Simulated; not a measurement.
The numbers below are computed, except where a source is named.
Correlation energies from several functionals, in hartree. Species: Si2+ [Ne] 3s2; Og [Rn] 5f14 6d10 7s2 7p6; P4+ [Ne] 3s1; Ba+ [Xe] 6s1. Code: a radial shooting solver on a logarithmic mesh with Libxc functionals. Model: non-relativistic Kohn-Sham, exchange-only PBE, spin-polarised, spherical densities, point nucleus. Every spin shell is full or empty, so the densities are truly spherical. Functionals are evaluated on that one density, not self-consistently.

functional	Si2+	Og	P4+	Ba+
PW92	-0.96720	-12.883	-0.93616	-5.3185
PZ	-0.96497	-12.904	-0.93330	-5.3191
Chachiyo	-0.94990	-12.758	-0.92070	-5.2511
PBE	-0.43216	-7.8542	-0.40668	-2.9845
PBEsol	-0.51280	-8.7193	-0.48240	-3.3737
LYP	-0.49747	-6.5790	-0.46519	-2.8068
P86	-0.49414	-8.7810	-0.46354	-3.3899
PW91	-0.47897	-8.3862	-0.45478	-3.2241
OP (B88)	-0.47852	-6.4952	-0.45192	-2.7258
revTPSS	-0.44925	-7.9033	-0.41733	-3.0194
r2SCAN	-0.44129	-7.9088	-0.40918	-3.0053
B95	-0.51672	-9.8508	-0.49652	-3.6640

Timing: 4 timed runs behind this took 0.1 to 0.32 s of wall time each, on one thread (processor not recorded).
